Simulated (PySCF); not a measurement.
Ga(H)2(F)(MeCN) (C₂H₅FGaN), SMILES N#CC.[GaH2][F] (of its parts, which are bonded in the computed structure), neutral, multiplicity 1.

Geometry: ωB97X-D3(BJ)/def2-SVP. The structure was generated by enumeration; whether it is a known compound was not checked.

Computed with TDDFT-PBE/def2-SVPD in PySCF 2.14.0.

Vertical excitations. Isolated molecule, no solvent.

Problem. Give excitation energies, oscillator strengths and character. (An estimate is asked for; the answer gives what the named calculation found.)

Solution. 
```
state  energy (eV)  λ (nm)      f                            main pairs
-----  -----------  ------  -----  ------------------------------------
S1            4.40     282  0.000                       HOMO→LUMO 100 %
S2            4.59     270  0.045                      HOMO→LUMO+1 99 %
S3            5.32     233  0.001                     HOMO→LUMO+2 100 %
S4            5.58     222  0.003                     HOMO−1→LUMO 100 %
S5            5.66     219  0.000                   HOMO−1→LUMO+1 100 %
S6            5.98     207  0.001                     HOMO−2→LUMO 100 %
S7            6.05     205  0.005  HOMO−2→LUMO+1 50 %, HOMO−3→LUMO 49 %
S8            6.09     204  0.001                    HOMO−3→LUMO+1 99 %
S9            6.14     202  0.063  HOMO−2→LUMO+1 49 %, HOMO−3→LUMO 48 %
S10           6.49     191  0.015                    HOMO−1→LUMO+2 98 %
T1            4.37     284      0                       HOMO→LUMO 100 %
T2            4.42     281      0                     HOMO→LUMO+1 100 %
T3            5.31     234      0                     HOMO→LUMO+2 100 %
T4            5.47     226      0                      HOMO−1→LUMO 99 %
```
Triplets are in the Tamm–Dancoff approximation, which puts them higher than full response would, so one can lie above its singlet here.
